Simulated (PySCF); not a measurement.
C$_{5}$H$_{7}$O$_{2}$, charge -1, singlet, at a GFN2-xTB geometry (a state made from the parent by changing its charge); DF-HF/def2-SV(P) (PySCF).

Input for PySCF:
```python
from pyscf import gto, scf

mol = gto.Mole()
mol.atom = '''
    C     2.533114    0.469340    0.315377
    C     1.235217   -0.287259   -0.073214
    O     1.352484   -1.415002   -0.564172
    C     0.070106    0.447527    0.199846
    C    -1.267587    0.080629   -0.019059
    C    -2.275345    1.176137    0.419421
    O    -1.724950   -0.962650   -0.497584
    H     3.399270   -0.147562    0.081307
    H     2.533744    0.695163    1.381333
    H     2.603309    1.406508   -0.236028
    H     0.223966    1.429695    0.638440
    H    -2.165861    1.385959    1.483022
    H    -3.291438    0.835907    0.226079
    H    -2.096297    2.097304   -0.134339
'''
mol.basis = 'def2-sv(p)'
mol.charge = -1
mol.spin = 0
mol.verbose = 4
mol.build()

mf = scf.RHF(mol)
mf = mf.density_fit(auxbasis='def2-universal-jkfit')
mf.kernel()
mf.analyze()
```

Output, abridged:

```
PySCF version 2.14.0

[INPUT] verbose = 4
[INPUT] num. atoms = 14
[INPUT] num. electrons = 54
[INPUT] charge = -1
[INPUT] spin (= nelec alpha-beta = 2S) = 0
[INPUT] symmetry False subgroup None
[INPUT] Mole.unit = angstrom
[INPUT] Symbol           X                Y                Z      unit          X                Y                Z       unit  Magmom
[...]
nuclear repulsion = 280.306415204544
number of shells = 56
number of NR pGTOs = 196
number of NR cGTOs = 112
basis = def2-sv(p)
ecp = {}

******** <class 'pyscf.df.df_jk.DFRHF'> ********
method = DFRHF
initial guess = minao
damping factor = 0
level_shift factor = 0
DIIS = <class 'pyscf.scf.diis.CDIIS'>
diis_start_cycle = 1
diis_space = 8
diis_damp = 0
SCF conv_tol = 1e-09
SCF conv_tol_grad = None
SCF max_cycles = 50
direct_scf = False
Set gradient conv threshold to 3.16228e-05
Initial guess from minao.
******** <class 'pyscf.df.df.DF'> ********
auxbasis = def2-universal-jkfit
init E= -344.022348093463
[...]
cycle= 1 E= -342.609134344219  delta_E= 1.41  |g|= 1.02  |ddm|= 3.79
[...]
cycle= 2 E= -342.722847750653  delta_E= -0.114  |g|= 0.831  |ddm|= 2.71
[...]
cycle= 3 E= -342.853783994595  delta_E= -0.131  |g|= 0.0866  |ddm|= 1.47
[...]
cycle= 4 E= -342.856877097933  delta_E= -0.00309  |g|= 0.0275  |ddm|= 0.196
[...]
cycle= 5 E= -342.857170268077  delta_E= -0.000293  |g|= 0.00784  |ddm|= 0.0769
[...]
cycle= 6 E= -342.857221996214  delta_E= -5.17e-05  |g|= 0.00353  |ddm|= 0.0428
[...]
cycle= 7 E= -342.857230172259  delta_E= -8.18e-06  |g|= 0.000968  |ddm|= 0.0195
[...]
cycle= 8 E= -342.857230635802  delta_E= -4.64e-07  |g|= 0.000282  |ddm|= 0.00318
[...]
cycle= 9 E= -342.857230678215  delta_E= -4.24e-08  |g|= 7.16e-05  |ddm|= 0.000758
[...]
cycle= 10 E= -342.857230681904  delta_E= -3.69e-09  |g|= 1.91e-05  |ddm|= 0.000221
[...]
cycle= 11 E= -342.857230682127  delta_E= -2.23e-10  |g|= 5.58e-06  |ddm|= 4.17e-05
[...]
Extra cycle  E= -342.857230682145  delta_E= -1.76e-11  |g|= 2.64e-06  |ddm|= 1.47e-05
converged SCF energy = -342.857230682145
**** SCF Summaries ****
Total Energy =                        -342.857230682144518
Nuclear Repulsion Energy =             280.306415204544464
One-electron Energy =                -1033.986296723181795
Two-electron Energy =                  410.822650836492869
Two-electron Coulomb Energy =          455.923198142489809
DFT Exchange-Correlation Energy =      -45.100547305996940
HOMO-LUMO gap [eV] =                    11.739588358003740
**** MO energy ****
[...]
 ** Mulliken pop on meta-lowdin orthogonal AOs  **
 ** Mulliken pop  **
 ** Mulliken atomic charges  **
charge of    0C =     -0.25835
charge of    1C =      0.41563
charge of    2O =     -0.62901
charge of    3C =     -0.45207
charge of    4C =      0.41563
charge of    5C =     -0.25835
charge of    6O =     -0.62901
charge of    7H =      0.06174
charge of    8H =      0.06180
charge of    9H =      0.06180
charge of   10H =      0.02485
charge of   11H =      0.06180
charge of   12H =      0.06174
charge of   13H =      0.06180

WARN: System has nonzero charge -1; the dipole moment is origin-dependent.
Location of origin: [0. 0. 0.]

Dipole moment(X, Y, Z, Debye):  0.80675,  5.14993,  2.29973
```
